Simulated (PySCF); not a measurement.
A species of formula C2H8GeOSi2 has this rotational fingerprint, computed with PBE0-D3(BJ)/def2-SVP geometry optimisation, gas phase (PySCF):

- Rotational constants: A = 2111, B = 609.5, C = 481.5 MHz
- Dipole components: |μa| = 0.28 D, |μb| = 1.38 D, |μc| = 0.13 D
- Inertial defect: -18.90 u·Å²
- κ: -0.84

**Question.** Which structure is it? (One computed conformer of each.)
A. `[SiH3:1][C:2]#[C:3][SiH2:4][O:5][GeH3:6]` with C3–Si4–O5–Ge6 -12°
B. `[CH:1]#[C:2][GeH2:3][O:4][SiH2:5][SiH3:6]` with C2–Ge3–O4–Si5 53°, Ge3–O4–Si5–Si6 -52°
C. `[O:1]=[CH:2][Si@@H:3]1[CH2:4][SiH2:5][GeH2:6]1` with O1–C2–Si3–C4 19°, C2–Si3–C4–Si5 -83°, Si3–C4–Si5–Ge6 -21°, C4–Si5–Ge6–Si3 17°, C2–Si3–Ge6–Si5 89°
D. `[SiH3:1][O:2][SiH2:3][C:4]#[C:5][GeH3:6]` with Si1–O2–Si3–C4 24°

**Answer.** A. It is [SiH3]C#C[SiH2][O][GeH3], an asymmetric top. The candidates at the same level (rigid rotor, commonest isotopes):

```csv
SMILES,A (MHz),B (MHz),C (MHz),μa (D),μb (D),μc (D),Δ (u·Å²),point group,rotor
O=C[Si@@H]1C[SiH2][GeH2]1,1953,1237,1026,0.59,0.58,1.71,-175.04,C1,asymmetric top
[SiH3]O[SiH2]C#[C][GeH3],2971,434.4,384.6,1.11,0.52,0.13,-19.31,C1,near-prolate asymmetric top
[SiH3]C#C[SiH2][O][GeH3],2111,609.5,481.5,0.28,1.38,0.13,-18.90,–,asymmetric top
C#[C][GeH2][O][SiH2][SiH3],1989,1017,696.1,0.98,1.01,0.44,-24.82,C1,asymmetric top
```

`C#[C][GeH2][O][SiH2][SiH3]` has B 67 % too high; `O=C[Si@@H]1C[SiH2][GeH2]1` has C 113 % too high; `[SiH3]O[SiH2]C#[C][GeH3]` has A 41 % too high. No structure here is proved a minimum.

Time and hardware: 4 timed runs behind this (PBE0-D3(BJ)/def2-SVP geometry optimisation; inputs of 14 atoms) needed 87 s to 3.1 min of wall time each, on one thread of Arm Neoverse V2 (where recorded). Some hosts were shared, so the times are rough.
